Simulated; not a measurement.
Gas-phase electronic energies from the program, PBE0-D4/def2-TZVP geometries. CCSD(T)/CBS is the MP2 limit (def2-TZVPP, def2-QZVPP) plus CCSD(T) − MP2 in def2-TZVPP, frozen cores. This one scheme is used for every species. DFT in def2-TZVPP. One conformer a species, not always the lowest.

`[SiH3]C#C[SiH2]Cl` + `NBO` → `NBO[SiH2]Cl` + `C#C[SiH3]`  (ligand exchange at the Si–C bond)

CCSD(T)/CBS gives -68.3 kJ/mol.

Question: Another level gave -66.1 kJ/mol. Which?
A. PBE0-D4/def2-TZVPP
B. BHLYP-D4/def2-TZVPP
C. r2SCANh/def2-TZVPP
D. PBE/def2-TZVPP

Answer: C. r2SCANh -66.1, BHLYP-D4 -74.3, PBE -54.6, PBE0-D4 -60.0 kJ/mol.

Largest T1 diagnostic among the species: 0.013.

Leaving LDA and LC-ωPBE aside and taking each functional with its dispersion term where it has one, the values, not all of them listed here, spread over 20.5 kJ/mol, from BHLYP-D4 to revPBE-D4. LDA lies −5.3 kJ/mol from PBE without D4. In def2-TZVPP, CCSD(T) changes the Hartree–Fock value by +13.2 kJ/mol (the triples alone add +2.6 kJ/mol) and MP2 changes it by +15.4 kJ/mol. From PBE to PBE0 (25 % exact exchange), in def2-TZVPP and without D4, ΔE moves by −5.1 kJ/mol.

CCSD(T)/CBS has its own doubt, a few kJ/mol and more with outer-core shells, so smaller differences from it don't rank the levels.

Wall-clock times of runs on species here (7 to 10 atoms): PBE-D4/def2-TZVPP single point (4 runs), 0.85 to 4.7 s each; PBE0-D4/def2-TZVP vibrational analysis (4 runs), 29 s to 5.9 min each. They ran on 2 to 4 threads of Arm Neoverse V1 (where recorded). Some hosts were shared with other jobs. The program was a development build.
